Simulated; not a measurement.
A set of 12 reactions (hydrolysis), with CCSD(T)/CBS values in kJ/mol:

```
                                                     reaction      ΔE
 `C[N](C)[In]([SH])[Cl]` + H₂O → `[OH][In]([SH])[Cl]` + `CNC`    -9.7
                    `CS[SiH](F)S` + H₂O → `CS[SiH](O)F` + H₂S   -45.6
            `C[Se][AlH][BH]S` + H₂O → `C[Se][AlH][OH]` + `BS`  -149.9
     `[NH2][Al]([F])[TeH]` + H₂O → `[OH][Al]([F])[TeH]` + NH₃   -42.1
           `CC(=S)[O][GeH3]` + H₂O → `[OH][GeH3]` + `CC(O)=S`   -17.8
                  `OB([SiH3])CI` + H₂O → `OB(O)[SiH3]` + `CI`  -100.8
           `[CH3][GeH2][TeH]` + H₂O → `[OH][GeH2][TeH]` + CH₄   -35.2
`C[SiH](O)O[Si](C)(O)O` + H₂O → `C[Si](O)(O)O` + `C[SiH](O)O`    20.3
                    `O=C(S)[TeH]` + H₂O → `O=C(O)[TeH]` + H₂S   -18.7
                   `C=C[SiH](O)I` + H₂O → `C=C[SiH](O)O` + HI   -12.9
`C=C[Si](N)(Cl)O[SiH3]` + H₂O → `C=C[Si](O)(Cl)O[SiH3]` + NH₃   -44.1
                  `[Cl][Sn][Br]` + H₂O → `[OH][Sn][Br]` + HCl    69.5
```

Calculated with an electronic-structure code (gas phase, PBE0-D4/def2-TZVP geometries, no zero-point term in ΔE). CBS: MP2 limit from def2 TZ/QZ plus the TZ coupled-cluster correction, frozen cores. This one scheme is used for every species. Functionals use def2-TZVPP. B3LYP here is the variant with VWN-RPA as its local correlation; programs differ in this. def2 core potentials past Kr. For Br, Ge, I, In, Se, Sn, Te outer-core shells are correlated without core-valence functions, which leaves a few kJ/mol of doubt a bond. Scalar relativity is left out up to krypton. One conformer a species, not always the lowest.

(1) Give the mean, mean absolute and largest difference (level minus CCSD(T)/CBS, kJ/mol) for: PBE-D4, PBE0-D4, ωB97X-V, PBE, r2SCAN, PBE0, B3LYP, HF/def2-TZVPP, MP2/def2-TZVPP, CCSD/def2-TZVPP, HF/def2-QZVPP, MP2/def2-QZVPP, MP2/CBS(def2), CCSD/CBS(def2). (An estimate is asked.)

The largest T1 diagnostic in the set is 0.017, for `CC(O)=S` (customary mark 0.02).

CCSD(T)/CBS is a level of theory with its own doubt, and the functionals carry their triple-zeta basis error, so these figures describe this set and don't rank the functionals.

Results:

(1) The program gave:
| level | mean | mean absolute | largest |
| --- | --- | --- | --- |
| PBE-D4 | 0.0 | 5.1 | 14.9 |
| PBE0-D4 | -0.1 | 4.9 | 10.8 |
| ωB97X-V | -7.5 | 7.5 | -19.4 |
| PBE | -4.5 | 7.2 | -17.3 |
| r2SCAN | -7.4 | 7.4 | -15.0 |
| PBE0 | -4.3 | 6.6 | -14.4 |
| B3LYP | -12.1 | 12.2 | -23.4 |
| HF/def2-TZVPP | -17.2 | 19.0 | -34.7 |
| MP2/def2-TZVPP | -1.9 | 2.4 | -9.6 |
| CCSD/def2-TZVPP | -6.5 | 6.5 | -14.8 |
| HF/def2-QZVPP | -17.1 | 18.8 | -34.6 |
| MP2/def2-QZVPP | 0.7 | 2.6 | -8.8 |
| MP2/CBS(def2) | 2.5 | 3.9 | 10.3 |
| CCSD/CBS(def2) | -2.0 | 2.4 | -5.6 |

Wall-clock times of runs on species here (2 to 18 atoms): PBE-D4/def2-TZVPP single point (35 runs), 0.2 to 21 s each on 2 to 4 threads, plus one NVIDIA H100 GPU for 4 of the runs; wB97X-V/def2-TZVPP single point (35 runs), 0.45 to 31 s each on 2 to 4 threads, plus one NVIDIA H100 GPU for 4 of the runs; PBE0-D4/def2-TZVP relaxation (35 runs), 0.6 s to 2.7 min each on 2 to 4 threads, plus one NVIDIA H100 GPU for 4 of the runs; PBE0-D4/def2-TZVP vibrational analysis (26 runs), 0.8 s to 4.2 min each on 2 to 4 threads. They ran on various AMD EPYC, Arm Neoverse and Intel Xeon processors (where recorded). Some hosts and some GPUs were shared, so the times are rough. The program was a development build.
